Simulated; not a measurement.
The numbers below are computed, except where a source is named.
Kinetic energies: the exact non-interacting value of the Kohn-Sham orbitals and orbital-free approximations, as 100 (|E| - |E exact|)/|E exact|, negative where the magnitude is too small. Species: Cu [Ar] 3d10 4s1; Mc [Rn] 5f14 6d10 7s2 7p3. Code: a radial shooting solver on a logarithmic mesh with Libxc functionals. Model: non-relativistic Kohn-Sham, PBE, spin-polarised, spherical densities, point nucleus. Every spin shell is full or empty, so the densities are truly spherical. Functionals are evaluated on that one density, not self-consistently.

[
 {"functional": "exact (hartree)", "Cu": "1639.11", "Mc": "43582.6"},
 {"functional": "Thomas-Fermi", "Cu": "-6.45", "Mc": "-4.10"},
 {"functional": "TF + vW", "Cu": "+43.48", "Mc": "+27.22"},
 {"functional": "TF + vW/9", "Cu": "-0.91", "Mc": "-0.62"},
 {"functional": "TF + vW/5", "Cu": "+3.53", "Mc": "+2.16"},
 {"functional": "LC94", "Cu": "-0.14", "Mc": "+0.04"},
 {"functional": "APBEK", "Cu": "-0.05", "Mc": "+0.05"},
 {"functional": "Perdew 92", "Cu": "-0.89", "Mc": "-0.62"},
 {"functional": "Thakkar", "Cu": "-0.57", "Mc": "-0.87"},
 {"functional": "Pearson", "Cu": "-1.34", "Mc": "-0.74"},
 {"functional": "PG1", "Cu": "+18.73", "Mc": "+10.79"},
 {"functional": "DePristo-Kress", "Cu": "-0.22", "Mc": "-0.21"},
 {"functional": "Ernzerhof", "Cu": "-0.51", "Mc": "-0.45"}
]

Timing: of two timed runs behind this, the shorter took 0.3 s of wall time and the longer 0.55 s, on one thread (processor not recorded).
